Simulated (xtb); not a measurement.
CH5Ge2N, SMILES [CH]1=[N][GeH2][GeH2]1. All values are semi-empirical tight-binding results from xtb (GFN2-xTB unless named), good for trends rather than for accurate numbers. Geometry: GFN2-xTB. The structure was generated by enumeration, and PubChem lists no compound with its InChIKey, so it may never have been made.

For metal compounds this method's bond lengths and energies can be far off.

The point group as xtb finds it is Cs and the orbital gap is 2.56 eV. The zero-point energy is 27.2 kcal/mol and the G − E(el) at 298.15 K (modified RRHO) is 6.9 kcal/mol.
